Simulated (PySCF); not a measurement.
Al(F)2(OH)(SH2) (AlF2H3OS), SMILES S.[Al]([F])([F])[OH] (of its parts, which are bonded in the computed structure), neutral, multiplicity 1.

The structure is a stationary point at PBE0-D3(BJ)/def2-SVP. The structure was generated by enumeration; whether it is a known compound was not checked. Other conformers were not sampled.

Method: TDDFT-M06-2X/def2-SVPD in PySCF.

Vertical excitations. Gas-phase values at a fixed geometry.

| state | energy (eV) | λ (nm) | f | main pairs |
|---|---|---|---|---|
| S1 | 7.11 | 174 | 0.001 | HOMO−1→LUMO+1 54 %, HOMO→LUMO+1 38 % |
| S2 | 7.72 | 161 | 0.066 | HOMO→LUMO 75 % |
| S3 | 7.93 | 156 | 0.029 | HOMO−1→LUMO 65 %, HOMO→LUMO+2 22 % |
| S4 | 8.47 | 146 | 0.038 | HOMO−2→LUMO 66 %, HOMO−2→LUMO+2 16 % |
| S5 | 8.61 | 144 | 0.010 | HOMO→LUMO+1 45 %, HOMO−1→LUMO+1 30 % |
| S6 | 8.83 | 140 | 0.007 | HOMO→LUMO+2 30 %, HOMO−1→LUMO 17 %, HOMO→LUMO 11 %, HOMO→LUMO+1 10 % |
| S7 | 9.17 | 135 | 0.007 | HOMO−2→LUMO+1 83 % |
| S8 | 9.33 | 133 | 0.275 | HOMO−1→LUMO+2 19 %, HOMO→LUMO+4 12 %, HOMO−1→LUMO+4 12 %, HOMO→LUMO+3 8 % |
| S9 | 9.38 | 132 | 0.021 | HOMO→LUMO+6 23 %, HOMO→LUMO+4 17 %, HOMO−2→LUMO+2 10 %, HOMO→LUMO+3 10 % |
| S10 | 9.48 | 131 | 0.023 | HOMO−2→LUMO+2 24 %, HOMO→LUMO+3 22 %, HOMO−2→LUMO 9 %, HOMO−2→LUMO+4 6 % |
| T1 | 6.76 | 183 | 0 | HOMO−1→LUMO+1 56 %, HOMO→LUMO+1 35 % |
| T2 | 7.36 | 169 | 0 | HOMO→LUMO 45 %, HOMO−1→LUMO 19 %, HOMO−1→LUMO+2 11 %, HOMO−1→LUMO+4 7 % |
| T3 | 7.54 | 165 | 0 | HOMO−1→LUMO 28 %, HOMO→LUMO+2 28 %, HOMO→LUMO 18 % |
| T4 | 8.11 | 153 | 0 | HOMO−2→LUMO 50 %, HOMO−2→LUMO+2 24 % |
Triplets are in the Tamm–Dancoff approximation, which puts them higher than full response would, so one can lie above its singlet here.
